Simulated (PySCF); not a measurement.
Two-component Hartree-Fock for Rn⁸⁴⁺ (radon, charge +84)

Start: 1s2. Calculated with PySCF 2.14 in an uncontracted even-tempered set (14 s from 330 bohr⁻², ratio 2.4; 12 p from 430 bohr⁻², ratio 2.4; 3 d from 1300 bohr⁻², ratio 2.6; 3 f from 2000 bohr⁻², ratio 2.6): generalised Hartree-Fock with the X2C-1e Hamiltonian and a Gaussian nucleus; one run each with spin-orbit coupling (SO) switched off, then screened by Boettger's factors, then bare.

```
spinor shell  electrons  ε, spin-free (eV)  ε, screened SO (eV)  ε, bare SO (eV)  weight of nominal j (screened SO)  rms radius, screened SO (bohr)
       1s1/2          2          -111174.2            -111174.2        -111174.2                              1.000                          0.0168
```

| quantity | spin-free | screened SO | bare SO |
| --- | --- | --- | --- |
| E (hartree) | -8240.09092 | -8240.09092 | -8240.09092 |
| M_J | 0 | 0 | 0 |
| ⟨J²⟩ | 0.000 | 0.000 | 0.000 |
| ⟨L²⟩ | 0.000 | 0.000 | 0.000 |
| ⟨S²⟩ | 0.000 | 0.000 | 0.000 |

Breit and QED terms are absent; they matter most for the inner s and p1/2 levels.

Densities and radii are taken from the X2C orbitals without a picture-change correction, which distorts them close to the nucleus.

Without spin-orbit coupling the j labels of p, d and f shells carry no meaning; the spin-free column gives the mean over the occupied spinors of each nl shell.
